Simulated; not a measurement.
Results of a calculation; reference values are marked as such.
At16+, 69 electrons, occupied as [Xe] 4f14 7p1 (not the ground configuration).

Code: a radial shooting solver on a logarithmic mesh with Libxc functionals. Model: Dirac Kohn-Sham, BLYP, spin-unpolarised, spherical densities, finite nucleus; open shells fill j = l - 1/2 first; Fermi nuclear charge, rms radius 5.5391 fm.

Energy parts (hartree):
total: -22830.8263
kinetic: 26934.5592
electron-nucleus: -57200.6810
Hartree: 7839.0876
exchange-correlation: -403.7921

Orbitals (lengths in bohr, moments of r in powers of bohr):
| orbital | occ. | eigenvalue (hartree) | <r^2> |
|---|---|---|---|
| 1s1/2 | 2 | -3528.945 | 0.0003254 |
| 2s1/2 | 2 | -649.6791 | 0.004855 |
| 2p1/2 | 2 | -625.6426 | 0.003394 |
| 2p3/2 | 4 | -530.0683 | 0.004569 |
| 3s1/2 | 2 | -167.9052 | 0.03139 |
| 3p1/2 | 2 | -156.9458 | 0.02840 |
| 3p3/2 | 4 | -135.3772 | 0.03465 |
| 3d3/2 | 4 | -117.4239 | 0.02628 |
| 3d5/2 | 6 | -112.8829 | 0.02796 |
| 4s1/2 | 2 | -48.87554 | 0.1483 |
| 4p1/2 | 2 | -44.04553 | 0.1493 |
| 4p3/2 | 4 | -38.62400 | 0.1787 |
| 4d3/2 | 4 | -30.75982 | 0.1821 |
| 4d5/2 | 6 | -29.74241 | 0.1918 |
| 4f5/2 | 6 | -19.47337 | 0.1951 |
| 4f7/2 | 8 | -19.22671 | 0.2001 |
| 5s1/2 | 2 | -18.33241 | 0.6283 |
| 5p1/2 | 2 | -16.48740 | 0.6799 |
| 5p3/2 | 4 | -15.15333 | 0.7898 |
| 7p1/2 | 1 | -5.48181 | 5.588 |
| 7p3/2 | 0 | -5.23878 | 6.096 |

The highest occupied level is 7p1/2 at -149.17 eV. Summed over all electrons, <r^2> = 17.89 bohr^2, which gives a Langevin (diamagnetic) susceptibility term of -14.2 x 10^-6 cm^3/mol. The density falls to 0.001 e/bohr^3 at r = 3.34 bohr. The electron density at the nucleus is 3.505e+06 e/bohr^3.

The calculation behind this took 0.21 s (wall time) on one thread (processor not recorded).
